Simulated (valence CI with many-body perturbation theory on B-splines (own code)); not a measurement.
Ts111+: electric-dipole lines

Computed by valence CI with perturbative core correlation (CI+MBPT): four valence electrons over a frozen Dirac-Fock core [He], a basis of 11 s, 11 p, 9 d, 7 f, 5 g, 2 h, 1 i functions for each j, with the one-electron correlation potential Σ1 (screened to all orders), the two-electron term Σ2, the three-electron term Σ3, Breit, model QED; selected single and double excitations, second order for the rest (own B-spline code, finite nucleus).

No measured spectrum was set against this ion. As an estimate, large intervals hold to a few tenths of a per cent, small ones and those within an open d or f shell to about a per cent. Among the levels kept, up to 300 cm⁻¹ of a level comes from second order outside the variational space, and about a tenth of that is noise between levels of different J, which matters for small intervals. The start configuration was taken from a lighter ion of the sequence.

Lines 51 to 100 of 236 in falling wavelength, among levels below 47770 eV, chosen from the strongest by gf and those to the six lowest levels. Wavelengths and rates use the calculated energies. Electric multipoles are in the length gauge, E1 and E2 with the static RPA response of the core. Weak lines are less certain than strong ones. Lines between different terms over intervals too small for the method are left out, as are lines whose strength nearly cancels. The highest levels of a list are the least certain.

Levels are named by their leading jj configuration (3d3/2^4 stands for four electrons in 3d with j = 3/2), which in mixed levels can hold well under half, so a name can repeat and another be missing. Letters in brackets count levels of one name in rising energy.

```tsv
λ vac (nm)	Upper	Lower	A (s⁻¹)	S (a.u.)
2.587	(2s 2p1/2^2 3p1/2) J=0	(2s^2 2p1/2 3p1/2) J=1	5.36e+10	4.58e-04
2.502	(2p1/2^2 2p3/2^2) J=2	(2s 2p1/2 2p3/2^2) J=1 [b]	1.32e+10	5.10e-04
2.493	(2p1/2^2 2p3/2^2) J=2	(2s 2p1/2 2p3/2^2) J=1 [a]	5.31e+09	2.03e-04
2.466	(2p1/2^2 2p3/2^2) J=2	(2s 2p1/2 2p3/2^2) J=2 [b]	2.10e+10	7.79e-04
2.357	(2s 2p1/2 2p3/2^2) J=2 [b]	(2s^2 2p3/2^2) J=2	1.44e+10	4.66e-04
2.333	(2s 2p1/2 2p3/2^2) J=1 [a]	(2s^2 2p3/2^2) J=2	6.25e+09	1.18e-04
2.330	(2p1/2 2p3/2^3) J=1	(2s 2p3/2^3) J=2	3.74e+10	7.01e-04
2.325	(2s 2p1/2 2p3/2^2) J=1 [b]	(2s^2 2p3/2^2) J=2	1.59e+10	2.95e-04
2.308	(2p1/2 2p3/2^3) J=2	(2s 2p3/2^3) J=2	2.37e+10	7.19e-04
2.266	(2s 2p1/2^2 3s) J=0	(2s^2 2p1/2 3s) J=1	9.71e+09	5.58e-05
1.978	(2p1/2^2 2p3/2^2) J=0	(2s 2p1/2 2p3/2^2) J=1 [b]	5.45e+10	2.08e-04
1.972	(2p1/2^2 2p3/2^2) J=0	(2s 2p1/2 2p3/2^2) J=1 [a]	1.32e+11	4.99e-04
1.938	(2s 2p1/2^2 2p3/2) J=1	(2s^2 2p1/2 2p3/2) J=2	6.47e+10	6.97e-04
1.922	(2s 2p1/2^2 2p3/2) J=1	(2s^2 2p1/2 2p3/2) J=1	1.32e+10	1.39e-04
1.732	(2p1/2^2 2p3/2^2) J=2	(2s 2p1/2 2p3/2^2) J=3	1.28e+11	1.64e-03
1.666	(2p1/2^2 2p3/2^2) J=2	(2s 2p1/2 2p3/2^2) J=2 [a]	3.54e+10	4.04e-04
1.339	(2s 2p1/2^2 3d5/2) J=3	(2s 2p1/2^2 3p3/2) J=2	2.48e+12	2.05e-02
1.332	(2s 2p1/2^2 3d5/2) J=2	(2s 2p1/2^2 3p3/2) J=1	2.32e+12	1.35e-02
1.323	(2s^2 2p1/2 3d5/2) J=2	(2s^2 2p1/2 3p3/2) J=1	2.37e+12	1.36e-02
1.317	(2s^2 2p1/2 3d5/2) J=3	(2s^2 2p1/2 3p3/2) J=2	2.63e+12	2.07e-02
1.316	(2s^2 2p1/2 3d5/2) J=2	(2s^2 2p1/2 3p3/2) J=2	2.79e+11	1.57e-03
1.304	(2s 2p1/2^2 3d5/2) J=2	(2s 2p1/2^2 3p3/2) J=2	2.74e+11	1.50e-03
0.9899	(2s 2p1/2^2 3d5/2) J=2	(2s^2 2p1/2 3d3/2) J=1	2.35e+10	5.62e-05
0.3213	(2s^2 2p1/2 3p3/2) J=1	(2s 2p1/2^2 3p1/2) J=0	6.60e+11	3.24e-05
0.3205	(2s^2 2p1/2 3p3/2) J=2	(2s 2p1/2^2 3p1/2) J=1	2.64e+11	2.14e-05
0.3201	(2s^2 2p1/2 3p3/2) J=1	(2s 2p1/2^2 3p1/2) J=1	1.40e+11	6.80e-06
0.3072	(2s^2 2p1/2 3d3/2) J=1	(2s 2p1/2^2 3s) J=0	7.64e+12	3.28e-04
0.2991	(2s^2 2p1/2 3d3/2) J=1	(2s 2p1/2^2 3s) J=1	7.97e+11	3.16e-05
0.2862	(2s^2 2p1/2 3d3/2) J=1	(2s^2 2p1/2 3p1/2) J=0	1.14e+14	3.96e-03
0.2845	(2s 2p1/2^2 3p3/2) J=1	(2s 2p1/2^2 3s) J=0	1.57e+14	5.37e-03
0.2809	(2s 2p1/2^2 3d3/2) J=1	(2s 2p1/2^2 3p1/2) J=0	1.31e+14	4.29e-03
0.2802	(2s 2p1/2^2 3d3/2) J=2	(2s 2p1/2^2 3p1/2) J=1	1.96e+14	1.07e-02
0.2801	(2s 2p1/2^2 3d3/2) J=1	(2s 2p1/2^2 3p1/2) J=1	6.67e+13	2.17e-03
0.2790	(2s^2 2p1/2 3p3/2) J=2	(2s^2 2p1/2 3s) J=1	2.67e+14	1.43e-02
0.2788	(2s 2p1/2^2 3p3/2) J=2	(2s 2p1/2^2 3s) J=1	2.68e+14	1.43e-02
0.2787	(2s^2 2p1/2 3d3/2) J=2	(2s^2 2p1/2 3p1/2) J=1	1.99e+14	1.06e-02
0.2787	(2s^2 2p1/2 3p3/2) J=1	(2s^2 2p1/2 3s) J=1	9.00e+13	2.88e-03
0.2786	(2s^2 2p1/2 3p3/2) J=1	(2s^2 2p1/2 3s) J=0	1.79e+14	5.72e-03
0.2775	(2s 2p1/2^2 3p3/2) J=1	(2s 2p1/2^2 3s) J=1	9.09e+13	2.88e-03
0.2772	(2s^2 2p1/2 3d3/2) J=1	(2s^2 2p1/2 3p1/2) J=1	6.84e+13	2.16e-03
0.2664	(2s 2p1/2^2 3p3/2) J=1	(2s^2 2p1/2 3p1/2) J=0	1.46e+13	4.09e-04
0.2597	(2s 2p1/2^2 3p3/2) J=2	(2s^2 2p1/2 3p1/2) J=1	1.24e+11	5.36e-06
0.2586	(2s 2p1/2^2 3p3/2) J=1	(2s^2 2p1/2 3p1/2) J=1	9.11e+11	2.33e-05
0.2506	(2s^2 2p1/2 3d5/2) J=2	(2s 2p1/2^2 3s) J=1	1.81e+11	7.02e-06
0.2479	(2s 2p1/2^2 3d3/2) J=2	(2s^2 2p1/2 3s) J=1	4.08e+11	1.53e-05
0.2478	(2s 2p1/2^2 3d3/2) J=1	(2s^2 2p1/2 3s) J=0	6.99e+11	1.58e-05
0.2106	(2s^2 2p1/2 3s) J=1	(2s^2 2p3/2^2) J=2	8.26e+08	1.14e-08
0.1918	(2s 2p1/2^2 3p1/2) J=1	(2s^2 2p3/2^2) J=2	1.57e+08	1.64e-09
0.1871	(2s 2p1/2^2 4s) J=1	(2s^2 2p1/2 3d5/2) J=2	3.39e+11	3.29e-06
0.1845	(2s^2 2p1/2 4p1/2) J=1	(2s 2p1/2^2 3p3/2) J=1	3.93e+11	3.66e-06
```

Cost: the run behind this took 2.4 min of wall time on one thread of Arm Neoverse V2. The host was shared, so the time is rough.
